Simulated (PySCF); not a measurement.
Identify the unknown among the candidates.

All candidates are C7H8F2.

- Polarisability: 81.3 au [CAM-B3LYP/def2-SVPD]
- Dipole: 2.33 D [CAM-B3LYP/def2-SVPD]
- Rotational structure: rotational constants A, B, C: 2.078, 1.276, 0.927 GHz [GFN2-xTB]
- UV, strongest line: among the 8 lowest singlet transitions: S4 at 7.17 eV (173 nm, f = 0.231) [TDDFT CAM-B3LYP/def2-SVPD]
- NMR, other nuclei: isotropic shieldings of nuclei other than C and H, by class: 300 (2 F) ppm [GIAO PBE0/pcSseg-1]
- 13C NMR: chemical shifts (computed TMS as zero) by class: 149.0 (1 C), 124.9 (1 C), 123.8 (1 C), 87.8 (1 C), 76.9 (1 C), 50.6 (1 C), 27.1 (1 C) ppm [GIAO PBE0/pcSseg-1]

The electronic properties come from PySCF, for the isolated species, density fitting. Levels stand in brackets. One conformer (not necessarily the lowest) at the GFN2-xTB geometry, without solvent, vibrations or thermal averaging. NMR values are class means; diastereotopic atoms form classes of their own.

Question: Which candidate is it?
A. `C=CCC1=CC(F)(F)C1`
B. `C=CCC(=C)C=C(F)F`
C. `C=C/C=C\C(=C)C(F)F`
D. `C#CCC(=C)CC(F)F`
E. `C=CC/C=C\C(F)=C\F`

Answer: D. It is `C#CCC(=C)CC(F)F`. Numbering: `[CH:1]#[C:2][CH2:3][C:4](=[CH2:5])[CH2:6][CH:7]([F:8])[F:9]`. Its formula, C7H8F2, gives 3 degrees of unsaturation: 0 rings and 3 π bonds in the structure found. 7 carbons fall into 7 classes; from least to most shielded: fully substituted alkene carbon [C4] (149.0 ppm), terminal =CH2 carbon [C5] (124.9 ppm), CHF2 carbon [C7] (123.8 ppm), alkyne carbon [C2] (87.8 ppm), terminal alkyne carbon [C1] (76.9 ppm), allylic carbon [C6] (50.6 ppm), allylic carbon [C3] (27.1 ppm). The other shieldings belong to: 300 ppm, fluorine of a CF2 group [F8/F9]. The optimised geometry has point group C1 and is an asymmetric top.

The others, at the same levels:
- `C=CC/C=C\C(F)=C\F` fails: its computed 13C shifts are 159.7 (1 C), 148.6 (1 C), 143.8 (1 C), 140.1 (1 C), 122.7 (1 C), 120.1 (1 C), 40.6 (1 C) ppm, strongest line among the 8 lowest singlet transitions is S1 at 5.70 eV (218 nm, f = 0.771) (against S4 at 7.17 eV) and static isotropic polarisability is 92.0 au (against 81.3 au).
- `C=CCC1=CC(F)(F)C1` fails: its computed 13C shifts are 164.4 (1 C), 143.1 (1 C), 137.1 (1 C), 125.5 (1 C), 121.8 (1 C), 49.2 (1 C), 41.8 (1 C) ppm, rotational constant A is 4.091 GHz (against 2.078 GHz) and smallest rotational constant is 0.773 GHz (against 0.927 GHz).
- `C=CCC(=C)C=C(F)F` fails: its computed 13C shifts are 169.2 (1 C), 147.8 (1 C), 147.8 (1 C), 123.9 (1 C), 121.4 (1 C), 90.5 (1 C), 44.5 (1 C) ppm, strongest line among the 8 lowest singlet transitions is S1 at 5.90 eV (210 nm, f = 0.499) (against S4 at 7.17 eV) and static isotropic polarisability is 87.9 au (against 81.3 au).
- `C=C/C=C\C(=C)C(F)F` fails: its computed 13C shifts are 151.0 (1 C), 140.9 (1 C), 139.3 (1 C), 134.9 (1 C), 131.4 (1 C), 130.3 (1 C), 118.9 (1 C) ppm, rotational constant A is 2.574 GHz (against 2.078 GHz) and smallest rotational constant is 0.833 GHz (against 0.927 GHz).

Each candidate is one conformer, not necessarily the lowest. Dipoles, sizes and rotational constants follow the conformer. The torsions of the flexible species, by atom-mapped SMILES:
- `[CH:1]#[C:2][CH2:3][C:4](=[CH2:5])[CH2:6][CH:7]([F:8])[F:9]`: C2–C3–C4–C5 -88°, C3–C4–C6–C7 -60°, C4–C6–C7–F8 -161°
- `[CH2:1]=[CH:2][CH2:3]/[CH:4]=[CH:5]\[C:6]([F:7])=[CH:8]\[F:9]`: C1–C2–C3–C4 116°, C2–C3–C4–C5 -115°, C4–C5–C6–F7 0°
- `[CH2:1]=[CH:2][CH2:3][C:4]1=[CH:5][C:6]([F:7])([F:8])[CH2:9]1`: C1–C2–C3–C4 119°, C2–C3–C4–C5 106°
- `[CH2:1]=[CH:2][CH2:3][C:4](=[CH2:5])[CH:6]=[C:7]([F:8])[F:9]`: C1–C2–C3–C4 -126°, C2–C3–C4–C5 -100°, C3–C4–C6–C7 7°
- `[CH2:1]=[CH:2]/[CH:3]=[CH:4]\[C:5](=[CH2:6])[CH:7]([F:8])[F:9]`: C1–C2–C3–C4 -172°, C3–C4–C5–C6 -155°, C4–C5–C7–F8 141°

Wall-clock times with 17 atoms in the input: PBE0/pcSseg-1 NMR shielding (5 runs), 37 to 60 s each; TDDFT B3LYP/def2-SVPD (2 runs), 61 s to 1.8 min each; TDDFT CAM-B3LYP/def2-SVPD (3 runs), 2.2 to 2.5 min each. They ran on one thread of Arm Neoverse N1 or Arm Neoverse V1. The times give a sense of scale, and aren't a controlled comparison. The hosts were shared with other jobs, which can slow a run.
